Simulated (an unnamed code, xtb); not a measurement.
# Relative energy of two isomers of C3H10BeSi

Structure I: `[BeH][CH2][SiH2]CC`, a singlet. Structure II: `[BeH][C@H]([SiH3])CC`, a singlet. Both are isolated molecules in the gas phase, relaxed with PBE0-D3(BJ)/def2-SVP; the shapes shown needn't be the lowest conformers.

I (Å):

```xyz
15

C     2.2160    0.4942   -1.0693
C    -0.7935   -0.2216   -1.3010
C    -0.5298   -1.3850   -2.2513
Be    2.7355   -0.7048   -2.1143
Si    0.4920    1.1608   -1.3986
H     3.1820   -1.6528   -2.9461
H     2.9256    1.3432   -1.1149
H     2.2424    0.1215   -0.0266
H     0.4451    1.7614   -2.7743
H     0.1171    2.2426   -0.4294
H    -0.8378   -0.5774   -0.2565
H    -1.7821    0.2245   -1.5057
H    -1.3149   -2.1556   -2.1930
H    -0.4772   -1.0524   -3.3009
H     0.4224   -1.8977   -2.0259
```

II (Å):

```xyz
15

C    -1.6236   -1.2087   -0.5508
C    -0.3837   -0.2931   -0.6142
C     0.6676   -0.6207    0.4375
Be   -1.2954   -2.8559   -0.6817
Si   -2.9396   -0.7055   -1.7987
H    -1.0452   -4.1645   -0.7992
H    -2.1187   -1.0855    0.4377
H    -2.4354   -0.8639   -3.2012
H    -3.3494    0.7266   -1.6278
H    -4.1619   -1.5602   -1.6531
H     0.0752   -0.3598   -1.6171
H    -0.6813    0.7660   -0.5026
H     1.5296    0.0620    0.3807
H     0.2482   -0.5452    1.4537
H     1.0533   -1.6482    0.3175
```

Energies in hartree; the thermal terms are from PBE0-D3(BJ)/def2-SVP harmonic frequencies (ideal gas, rigid rotor, one conformer each, 298.15 K, 1 atm) and include the zero-point energy:

|  | I | II |
| --- | --- | --- |
| E, CCSD(T)/def2-SVP | −423.464920 | −423.450564 |
| E, MP2/def2-SVP | −423.377318 | −423.361843 |
| E, MP2/def2-TZVPP | −423.789975 | −423.769408 |
| zero-point energy | 0.116928 | 0.116149 |
| H(298 K) − E | 0.126135 | 0.125254 |
| G(298 K) − E | 0.084826 | 0.084332 |

Correct the CCSD(T) difference for the basis set by the MP2 change, then work out ΔE, ΔE₀, ΔH and ΔG for I → II in kcal/mol (1 Eh = 627.51 kcal/mol) and the equilibrium ratio [II]/[I].

1. Differences II − I: CCSD(T) +0.014356, MP2 in the small set +0.015475, MP2 in the large set +0.020567 Eh.
2. ΔE = +0.014356 + (+0.020567 − (+0.015475)) = +0.019448 Eh = +12.20 kcal/mol.
3. ΔE₀ = ΔE + ΔZPE = +0.019448 + (−0.000779) Eh = +11.71 kcal/mol.
4. ΔH = ΔE + (−0.000881) Eh = +11.65 kcal/mol.
5. ΔG = ΔE + (−0.000494) Eh = +11.89 kcal/mol, so ΔS = (ΔH − ΔG)/T = −3.4 J/(mol K).
6. kT = 0.9442 mEh, so K = [II]/[I] = exp(−ΔG/kT) = exp(−20.07) ≈ 1.9 × 10^−9.

Structure I is favoured at this temperature. An error of 1 kcal/mol in ΔG would change K by a factor of 5.4. The basis-set step is large, which makes the value less sure. Mirror images and further conformers aren't counted.

As drawn, II has 1 C–C, 1 Si–H in place of 1 C–Si, 1 C–H.

Other levels gave ΔE = +11.7 (PBE0-D3(BJ)/def2-SVP); +10.5 (HF/def2-SVP); +9.7 (MP2/def2-SVP); +9.0 (CCSD(T)/def2-SVP) kcal/mol. The correlated steps freeze 8 core orbitals; the last core shell of Be is correlated, in a basis made for valence electrons. Programs: unnamed code.

The unnamed code was a development build.
